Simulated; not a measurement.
Coupled-cluster diagnostics for BAs₂.

Geometry of the doublet (PBE-D4/def2-TZVP):

| atom | x (Å) | y (Å) | z (Å) |
| --- | --- | --- | --- |
| B1 | 0.624 | -0.426 | -0.041 |
| As2 | 0.471 | 1.306 | 0.593 |
| As3 | -1.095 | -0.880 | -0.553 |

Correlated methods freeze 19 core orbitals; core or outer-core shells of As are correlated, in sets that lack core-valence functions. In CCSD on the charge 0 doublet the largest single amplitude is 0.19, so its Hartree–Fock determinant may place the open shell otherwise than the density functionals do. The structure comes from a short search, and lower isomers may exist.

Geometry of the charge 0 quartet (PBE-D4/def2-TZVP):

```xyz
3

B     0.000    0.000    0.000
As    0.297    0.591    1.795
As   -0.297   -0.591   -1.795
```

Task: Estimate the CCSD(T) correlation energy, the shares of MP2 and (T), T1 and the reference's ⟨S²⟩ for: charge 0, doublet, own geometry in def2-TZVPP; charge 0, quartet, own geometry in def2-TZVPP; charge 1, singlet, vertical in def2-TZVPP; and the rough time on 4 threads of Arm Neoverse V1 on a shared host.

Result: 
| state | basis | correlation (eV) | MP2 share (%) | (T) share (%) | T1 | ⟨S²⟩ (pure) | wall time | remarks |
| --- | --- | --- | --- | --- | --- | --- | --- | --- |
| charge 0, doublet, own geometry | def2-TZVPP | -16.657 | 90.7 | 5.6 | 0.044 | 1.37 (0.75) | 17 s | spin-contaminated (⟨S²⟩ 1.37) |
| charge 0, quartet, own geometry | def2-TZVPP | -15.324 | 90.9 | 4.5 | 0.029 | 4.09 (3.75) | 13 s | spin-contaminated (⟨S²⟩ 4.09) |
| charge 1, singlet, vertical | def2-TZVPP | -16.858 | 94.9 | 6.3 | 0.016 | 0.00 (0.00) | 4.3 s | restricted SCF unstable |
Customary marks for T1 are 0.02 (closed shells), 0.045 (open shells) and about 0.05 (3d metals). T1 exceeds 0.02 in 2 of 3 rows and 0.045 in 0; the higher it lies, the less the single-reference result can be trusted.
